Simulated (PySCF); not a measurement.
NMR parameters of Ge(NMe2)H3

Ge(NMe2)H3, C2H9GeN, point group Cs.

Geometry:
| atom | x (Å) | y (Å) | z (Å) |
| --- | --- | --- | --- |
| Ge1 | -0.026 | -0.051 | -1.695 |
| N2 | 0.143 | 0.243 | 0.110 |
| C3 | 1.082 | -0.546 | 0.862 |
| C4 | -1.019 | 0.639 | 0.861 |
| H5 | 1.418 | 0.006 | 1.760 |
| H6 | 1.979 | -0.764 | 0.262 |
| H7 | 0.672 | -1.518 | 1.215 |
| H8 | -1.669 | 1.294 | 0.260 |
| H9 | -1.639 | -0.215 | 1.214 |
| H10 | -0.720 | 1.211 | 1.760 |
| H11 | 1.400 | -0.130 | -2.269 |
| H12 | -0.808 | 1.142 | -2.271 |
| H13 | -0.781 | -1.362 | -2.047 |

GIAO calculations in PySCF 2.14.0 with density-fitted response routines on the PBE0-D3(BJ)/def2-SVP structure: isolated species, non-relativistic, equivalent atoms averaged; basis pcSseg-1 (pcSseg-2 on Ge).

(1) Give the isotropic shieldings (ppm) with B3LYP, PBE, PBE0.

(2) And the chemical shifts, against references computed in the same way?

(3) Which part of the shielding of Ge1 depends on the functional?

(4) What couplings does PBE/pcJ-1 (pcSseg-1 on Ge) (spin–dipole term only in couplings to heteroatoms) give?

Results:

(1) 
```tsv
atoms	environment	B3LYP	PBE	PBE0
Ge1	germanium bonded to N, 3 H	1412	1387	1444
N2	nitrogen bonded to 2 C, Ge	243.1	239.4	252.9
C3/C4	carbon bonded to N, 3 H	135.6	135.6	141.6
H11/H12/H13	hydrogen on a germanium bonded to N	26.77	26.36	26.62
H5/H6/H7/H8/H9/H10	hydrogen on a carbon bonded to N	28.83	28.58	28.75
HOMO–LUMO gap (eV)	–	6.30	4.61	6.74
```

(2) 
```csv
atoms,"nucleus, reference",B3LYP,PBE,PBE0
N2,"¹⁵N, NH3",20.4,25.6,12.8
C3/C4,"¹³C, TMS",43.6,44.4,42.8
H11/H12/H13,"¹H, TMS",4.61,4.83,4.64
H5/H6/H7/H8/H9/H10,"¹H, TMS",2.55,2.62,2.52
```

(3) Diamagnetic: B3LYP 2758, PBE 2758, PBE0 2759 ppm; paramagnetic: B3LYP -1346, PBE -1371, PBE0 -1314 ppm. The diamagnetic part, set mainly by inner electrons, hardly moves; the paramagnetic part goes with low-lying magnetically allowed excitations and carries the spread.

(4) ¹J(C3,H5) = 126.1, ¹J(N2,C3) = -4.5, ²J(H11,H12) = 14.2, ²J(H5,H6) = -10.9, ²J(N2,H11) = -4.7, ³J(C3,H8) = 5.7 Hz (averaged over equivalent pairs; isotopes ¹³C, ¹H, ¹⁵N).

Relativistic effects, spin–orbit coupling among them, are left out; they matter for Ge and for the light atoms bonded to it. Experimental scales use liquid or dissolved standards, which lie at an offset from isolated NH3 (liquid NH3: subtract about 20 ppm).

Wall time of the runs with 13 atoms in the input: B3LYP/pcSseg-1 Ge:pcSseg-2 NMR shielding, 43 s; PBE0/pcSseg-1 Ge:pcSseg-2 NMR shielding, 65 s; PBE/pcSseg-1 Ge:pcSseg-2 NMR shielding, 66 s; PBE/pcJ-1 Ge:pcSseg-1 indirect spin-spin coupling, 76 s. They ran on one thread of Intel Xeon at 2.5 GHz. This isn't a like-for-like benchmark. The hosts were shared with other jobs, which can slow a run.
